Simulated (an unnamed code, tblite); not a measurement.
Forces on WSMe4 (C₄H₁₂SW) at its PBE0-D4/def2-SVP geometry. Charge 0, multiplicity 1.

In the def2 sets W takes a core potential; there is no spin–orbit coupling. The xTB rows come from tblite.

GFN1-xTB (tblite), largest force 1.73 eV/Å:

```xyz
18
positions Å, forces eV/Å
W    -0.278    0.152   -0.592    0.481   -0.257    1.014
S    -1.162    0.635   -2.472   -0.720    0.392   -1.529
C    -1.703    0.250    1.001   -0.269    0.033    0.225
H    -2.136    1.262    1.050    0.001   -0.306    0.111
H    -1.242    0.009    1.972   -0.254    0.078   -0.161
H    -2.527   -0.456    0.810    0.124    0.234    0.187
C     0.497    1.889    0.389    0.112    0.315    0.116
H     0.961    1.635    1.356   -0.077    0.218   -0.209
H    -0.313    2.616    0.559    0.317   -0.071    0.019
H     1.250    2.372   -0.254   -0.176    0.006    0.276
C     1.803   -0.305   -0.789    0.335   -0.070   -0.088
H     2.337    0.559   -1.216    0.010   -0.309    0.102
H     1.933   -1.152   -1.481    0.138    0.230    0.186
H     2.255   -0.562    0.183    0.034    0.040   -0.306
C    -0.397   -1.943   -0.176   -0.048   -0.350    0.023
H     0.121   -2.511   -0.965   -0.182   -0.004    0.271
H    -1.452   -2.262   -0.174    0.316   -0.084    0.021
H     0.054   -2.189    0.799   -0.145   -0.097   -0.259
```

GFN2-xTB (tblite), largest force 1.76 eV/Å:

```
W 0.528 -0.288 1.125
S -0.731 0.400 -1.555
C -0.248 0.056 0.021
H -0.198 -0.130 0.247
H -0.282 0.059 0.021
H -0.136 0.132 0.286
C 0.013 0.251 -0.054
H 0.011 0.283 -0.060
H 0.250 0.199 0.123
H 0.009 0.239 0.246
C 0.168 -0.011 -0.194
H 0.273 -0.207 0.007
H 0.335 0.056 0.046
H 0.189 -0.010 -0.218
C -0.094 -0.207 -0.119
H -0.113 -0.275 0.171
H 0.130 -0.315 0.047
H -0.106 -0.231 -0.138
```

PBE0-D4/def2-TZVP (unnamed code), largest force 0.31 eV/Å:

```
W -0.081 0.043 -0.168
S 0.129 -0.071 0.275
C -0.177 0.022 0.152
H 0.113 -0.254 0.001
H -0.124 0.063 -0.255
H 0.210 0.171 0.059
C 0.077 0.209 0.079
H -0.122 0.070 -0.256
H 0.206 -0.184 -0.030
H -0.181 -0.123 0.174
C 0.225 -0.047 -0.056
H -0.127 -0.217 0.118
H -0.025 0.207 0.185
H -0.117 0.067 -0.258
C -0.029 -0.234 0.017
H -0.123 0.138 0.208
H 0.269 0.075 0.012
H -0.121 0.062 -0.259
```

Wall times with 18 atoms in the input: PBE0-D4/def2-TZVP single point in the unnamed code, 6 s on 4 threads, on Intel Xeon Platinum 8581C. The times give a sense of scale. The hosts were shared, so the times are rough. The unnamed code was a development build.
